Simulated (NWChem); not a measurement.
System: GaH2SClF2; SMILES of its parts S.[F][Ga]([F])[Cl]

```xyz
7

Ga     0.4683     0.1773    -0.0235
F      1.3505    -0.0771     1.4721
F      1.3064    -0.1633    -1.5273
Cl    -1.0526     1.7253    -0.0457
S     -0.9533    -1.9483     0.0579
H     -1.7757    -1.5210     1.0402
H     -1.7998    -1.5798    -0.9278
```
Atoms are numbered in this order, from 1.

Level: B3LYP/6-31G* (spherical d) (NWChem), optimised geometry, unscaled harmonic frequencies. 

### Question
List the harmonic frequencies with IR intensities, and the thermochemistry.

### Answer
```json
[
 {"frequency (cm⁻¹)": "46", "IR intensity (km/mol)": "10.6"},
 {"frequency (cm⁻¹)": "85", "IR intensity (km/mol)": "1.0"},
 {"frequency (cm⁻¹)": "104", "IR intensity (km/mol)": "11.8"},
 {"frequency (cm⁻¹)": "148", "IR intensity (km/mol)": "8.9"},
 {"frequency (cm⁻¹)": "176", "IR intensity (km/mol)": "21.2"},
 {"frequency (cm⁻¹)": "187", "IR intensity (km/mol)": "25.0"},
 {"frequency (cm⁻¹)": "203", "IR intensity (km/mol)": "62.4"},
 {"frequency (cm⁻¹)": "394", "IR intensity (km/mol)": "41.4"},
 {"frequency (cm⁻¹)": "496", "IR intensity (km/mol)": "54.3"},
 {"frequency (cm⁻¹)": "539", "IR intensity (km/mol)": "1.2"},
 {"frequency (cm⁻¹)": "664", "IR intensity (km/mol)": "60.7"},
 {"frequency (cm⁻¹)": "713", "IR intensity (km/mol)": "67.1"},
 {"frequency (cm⁻¹)": "1245", "IR intensity (km/mol)": "0.4"},
 {"frequency (cm⁻¹)": "2689", "IR intensity (km/mol)": "1.9"},
 {"frequency (cm⁻¹)": "2705", "IR intensity (km/mol)": "1.5"}
]
```

```
Item                                                                                Value
-----------------------------------------------------------------------  ----------------
zero-point energy                                                           14.9 kcal/mol
thermal correction to the enthalpy at 298.15 K (with zero-point energy)     20.8 kcal/mol
heat capacity Cv                                                         25.1 cal/(mol K)
entropy at 298.15 K and 1 atm (symmetry number 1)                        94.5 cal/(mol K)
dipole moment                                                                      5.08 D
```

Rigid rotor and harmonic oscillator; modes under 100 cm⁻¹ make the entropy uncertain.
